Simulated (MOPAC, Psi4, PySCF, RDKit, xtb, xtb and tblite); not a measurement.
Two geometries of SMILES C(CCN)C, relaxed at GFN2-xTB with one dihedral held; other torsions can differ between them too.

Structure A

```
16

C      2.2439     0.3507     0.6374
C      1.0983    -0.4454     0.0239
C     -0.2442     0.2572     0.2082
C     -1.4098    -0.5275    -0.4230
N     -2.6950    -0.3574     0.2310
H      3.1888    -0.1695     0.4989
H      2.3205     1.3309     0.1716
H      2.0829     0.4912     1.7044
H      1.0530    -1.4331     0.4881
H      1.2857    -0.5890    -1.0428
H     -0.1973     1.2633    -0.2144
H     -0.4340     0.3614     1.2820
H     -1.5298    -0.2471    -1.4720
H     -1.1804    -1.5972    -0.3886
H     -2.6305    -0.6397     1.2036
H     -2.9726     0.6190     0.2137
```

Structure B

```
16

C     -2.2447     0.3415     0.6447
C     -1.0977    -0.4491     0.0268
C      0.2401     0.2658     0.1932
C      1.3992    -0.5246    -0.4291
N      2.7026     0.1032    -0.3044
H     -3.1868    -0.1860     0.5149
H     -2.3315     1.3191     0.1750
H     -2.0777     0.4879     1.7098
H     -1.0394    -1.4334     0.4969
H     -1.2928    -0.6022    -1.0370
H      0.1852     1.2521    -0.2776
H      0.4404     0.4173     1.2582
H      1.2078    -0.6740    -1.4956
H      1.4633    -1.5098     0.0417
H      2.9297     0.2435     0.6750
H      2.6937     1.0162    -0.7482
```

Q: Which is lower in energy at the level M06-2X/def2-TZVP // GFN2-xTB (Psi4), and by how much?

A: B is lower, by 7.12 kJ/mol (dihedral C2–C3–C4–N5: 150° in A, 180° in B).

E(B) − E(A) in kJ/mol at the other levels, on the same two geometries: GFN2-xTB (xtb and tblite) -4.85; MMFF94 // GFN2-xTB (RDKit) -10.35; PBE/def2-TZVP // GFN2-xTB (Psi4) -6.58; PBE-D3(BJ)/def2-TZVP // GFN2-xTB (Psi4) -6.59; UFF // GFN2-xTB (RDKit) -9.03; PM6, restricted, heats of formation // GFN2-xTB (MOPAC) -2.67; PM3, restricted, heats of formation // GFN2-xTB (MOPAC) -3.64; GFN1-xTB // GFN2-xTB (xtb) -3.94; restricted B3LYP/6-31G*, spherical d, density fitting // GFN2-xTB (PySCF) -7.24; restricted B3LYP/6-311+G**, spherical d, density fitting // GFN2-xTB (PySCF) -6.72; restricted Hartree-Fock/3-21G // GFN2-xTB (PySCF) -7.96; restricted LDA (SVWN5)/6-31G*, spherical d, density fitting // GFN2-xTB (PySCF) -7.25.
